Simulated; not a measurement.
The gradient vanishes at this geometry of [SiF5]−.

```xyz
6

Si     0.0000     0.0000     0.0001
F      0.0000     0.0000     1.6278
F      1.6689     0.0000     0.0003
F      0.0000     1.4094    -0.8142
F     -1.6689     0.0000     0.0003
F      0.0000    -1.4094    -0.8142
```
Charge -1, spin multiplicity 1.

### Question
A frequency calculation with PBE0/def2-TZVPD, restricted follows. What does it show?

### Answer
Minimum. Harmonic wavenumbers (cm⁻¹): 141, 141, 412, 412, 442, 442, 474, 526, 699, 809, 878, 879.
